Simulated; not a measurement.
The numbers below are computed, except where a source is named.
All-electron atom: At4+ in [Hg] 6p1 (the NIST ground configuration). Code: a radial shooting solver on a logarithmic mesh with Libxc functionals. Model: Dirac Kohn-Sham, LDA (Slater exchange, VWN5 correlation), spin-unpolarised, spherical densities, finite nucleus; open shells fill j = l - 1/2 first; Fermi nuclear charge, rms radius 5.5391 fm.

Spin-orbit splittings of the eigenvalues, e(l+1/2) - e(l-1/2), with zeta = 2 splitting/(2l+1) and mean radii in bohr:

| shell | occ. | splitting (eV) | zeta (eV) | <r> j=l-1/2 | <r> j=l+1/2 |
|---|---|---|---|---|---|
| 2p | 6 | 2597 | 1731 | 0.05198 | 0.06127 |
| 3p | 6 | 585.3 | 390.2 | 0.1560 | 0.1729 |
| 3d | 10 | ? | ? | 0.1498 | 0.1549 |
| 4p | 6 | 146.4 | 97.63 | 0.3634 | 0.3986 |
| 4d | 10 | 27.32 | 10.93 | 0.4002 | 0.4112 |
| 4f | 14 | 6.502 | 1.858 | 0.4148 | 0.4207 |
| 5p | 6 | 30.16 | 20.11 | 0.8330 | 0.9187 |
| 5d | 10 | 4.017 | 1.607 | 1.091 | 1.125 |
| 6p | 1 | 4.715 | 3.143 | 2.033 | 2.223 |

Estimate the 3d splitting.

Answer. 123.2 eV (zeta = 49.28 eV).

Timing: the calculation behind this took 0.22 s of wall time on one thread (processor not recorded).
